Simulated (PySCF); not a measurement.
Unrelated species, one level of theory. Method: TDDFT PBE0/def2-SVPD, vertical, gas phase, core orbitals frozen in the response (PySCF). Geometries: GFN2-xTB; one conformer of each isolated species. Triplets are in the Tamm–Dancoff approximation.

Question: Rank by computed lowest singlet excitation energy, lowest first.
A. `FC(F)(F)OCCCl`
B. `CCCC#CC(=O)O`
C. `C[C@@](F)(Cl)CC(=O)O`
D. `[C@@]12([C@@H]3[C@@]1(F)C=C[C@]23Cl)Cl`
E. `F[SiH2][SiH2]P`
F. `OC(=O)/C=C/C=C\C`
G. `C=CC[SiH]1OCCO1`
H. `OCc1ccc(Cl)cc1`

Answer: F (4.52 eV), B (4.80 eV), H (5.24 eV), E (5.43 eV), D (5.57 eV), C (5.76 eV), G (6.51 eV), A (7.38 eV).

```tsv
SMILES	S1 (eV)	HOMO (eV)	first f ≥ 0.01 (nm)	gap (eV)	α (au)	S1 mainly
C/C=C\C=C\C(=O)O	4.52	-7.06	253	5.11	93.1	H-1→L (96%)
CCCC#CC(=O)O	4.80	-7.94	209	6.72	81.0	H→L (97%)
OCc1ccc(Cl)cc1	5.24	-7.25	215	6.44	99.7	H→L+1 (70%)
F[SiH2][SiH2]P	5.43	-7.68	228	6.57	83.2	H→L (98%)
F[C@@]12C=C[C@@]3(Cl)[C@@H]1[C@]32Cl	5.57	-7.45	222	6.57	87.9	H→L (74%)
C[C@@](F)(Cl)CC(=O)O	5.76	-8.55	164	7.92	70.7	H→L (88%)
C=CC[SiH]1OCCO1	6.51	-7.16	190	7.27	87.9	H→L (81%)
FC(F)(F)OCCCl	7.38	-8.90	151	9.03	58.5	H→L (86%)
```

H and L stand for HOMO and LUMO.

Mean S1 by what the SMILES shows (count): single bonds only 6.40 eV (2); a double or triple bond but no aromatic ring 5.43 eV (5).

- `C/C=C\C=C\C(=O)O`: Löwdin shares by element: HOMO carbon 76% or more (atoms not listed hold the other 24%); LUMO carbon 66% or more (atoms not listed hold the other 34%).
- `CCCC#CC(=O)O`: Löwdin shares by element: HOMO carbon 57% or more, oxygen 29% or more; LUMO carbon 59% or more, oxygen 21% or more (atoms not listed hold the other 20%).
- `OCc1ccc(Cl)cc1`: Löwdin shares by element: HOMO carbon 45% or more, chlorine 23% (atoms not listed hold the other 32%); LUMO carbon 61% or more (atoms not listed hold the other 39%).
- `F[SiH2][SiH2]P`: Löwdin shares by element: HOMO phosphorus 65%, silicon 14% or more, hydrogen 14% or more; LUMO silicon 56%, phosphorus 12%, hydrogen 8% or more (atoms not listed hold the other 25%).
- `F[C@@]12C=C[C@@]3(Cl)[C@@H]1[C@]32Cl`: Löwdin shares by element: HOMO carbon 65% or more, chlorine 9% or more (atoms not listed hold the other 26%); LUMO carbon 73% or more (atoms not listed hold the other 27%).
- `C[C@@](F)(Cl)CC(=O)O`: S1 has the pattern of n→π* at C=O.
- `C=CC[SiH]1OCCO1`: Löwdin shares by element: HOMO carbon 69% or more, silicon 7% (atoms not listed hold the other 24%); LUMO carbon 65% or more, silicon 9% (atoms not listed hold the other 26%).
- `FC(F)(F)OCCCl`: Löwdin shares by element: HOMO chlorine 79%, carbon 12% or more; LUMO chlorine 42%, carbon 31% or more, hydrogen 9% or more (atoms not listed hold the other 18%).

Without π bonds the low states may be Rydberg-like; a valence basis with one diffuse set may place them up to an eV too high.

Timing: 8 timed runs behind this (TDDFT PBE0/def2-SVPD; inputs of 10 to 18 atoms) needed 9.3 to 59 s of wall time each (median 40 s), on one thread of various AMD EPYC and Arm Neoverse processors. The hosts were shared, so the times are rough.
